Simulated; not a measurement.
Neutral livermorium inside a hard spherical wall (all orbitals vanish at R), configuration held at [Rn] 5f14 6d10 7s2 7p4 and not refilled when levels cross. All-electron calculation, scalar-relativistic Kohn-Sham, LDA (Slater exchange, Perdew-Wang correlation), spin-unpolarised, spherical densities, point nucleus. Program: a radial shooting solver on a logarithmic mesh with Libxc functionals. Eigenvalues in eV, with the zero of energy where the potential of the charges vanishes at infinity; a dash marks a level that is unbound or too diffuse for the functional's potential to be trusted. A positive occupied level is held by the wall or, in an anion where self-interaction has pushed it up, behind a barrier. The pressure on the wall is -dE/dV.

[
 {"R (bohr)": "free", "E (hartree)": "-51881.0120", "kinetic (hartree)": "73304.320", "e(6p)": "-94.461", "e(6d)": "-26.450", "e(7s)": "-22.259", "e(7p)": "-5.394", "e(7d, empty)": "-", "e(6f, empty)": "-", "pressure (GPa)": "0"},
 {"R (bohr)": "20", "E (hartree)": "-51881.0120", "kinetic (hartree)": "73304.323", "e(6p)": "-94.461", "e(6d)": "-26.450", "e(7s)": "-22.259", "e(7p)": "-5.394", "e(7d, empty)": "0.666", "e(6f, empty)": "1.490", "pressure (GPa)": "< 0.0001"},
 {"R (bohr)": "15", "E (hartree)": "-51881.0120", "kinetic (hartree)": "73304.323", "e(6p)": "-94.461", "e(6d)": "-26.450", "e(7s)": "-22.259", "e(7p)": "-5.394", "e(7d, empty)": "0.894", "e(6f, empty)": "2.363", "pressure (GPa)": "< 0.0001"},
 {"R (bohr)": "12", "E (hartree)": "-51881.0120", "kinetic (hartree)": "73304.323", "e(6p)": "-94.457", "e(6d)": "-26.446", "e(7s)": "-22.255", "e(7p)": "-5.391", "e(7d, empty)": "1.203", "e(6f, empty)": "3.330", "pressure (GPa)": "0.000721"},
 {"R (bohr)": "10", "E (hartree)": "-51881.0116", "kinetic (hartree)": "73304.326", "e(6p)": "-94.426", "e(6d)": "-26.416", "e(7s)": "-22.227", "e(7p)": "-5.366", "e(7d, empty)": "1.657", "e(6f, empty)": "4.419", "pressure (GPa)": "0.0126"},
 {"R (bohr)": "5", "E (hartree)": "-51880.8073", "kinetic (hartree)": "73305.438", "e(6p)": "-90.940", "e(6d)": "-23.079", "e(7s)": "-19.228", "e(7p)": "-1.875", "e(7d, empty)": "11.239", "e(6f, empty)": "14.180", "pressure (GPa)": "24.4"},
 {"R (bohr)": "3.5", "E (hartree)": "-51879.3372", "kinetic (hartree)": "73312.410", "e(6p)": "-81.568", "e(6d)": "-14.481", "e(7s)": "-10.850", "e(7p)": "11.396", "e(7d, empty)": "36.296", "e(6f, empty)": "29.215", "pressure (GPa)": "507"},
 {"R (bohr)": "2", "E (hartree)": "-51849.9193", "kinetic (hartree)": "73430.897", "e(6p)": "-21.599", "e(6d)": "50.830", "e(7s)": "82.931", "e(7p)": "153.37", "e(7d, empty)": "230.43", "e(6f, empty)": "126.27", "pressure (GPa)": "43900"}
]

Cost: 8 timed runs behind this needed 0.2 to 0.22 s of wall time each (median 0.22 s), on one thread (processor not recorded).
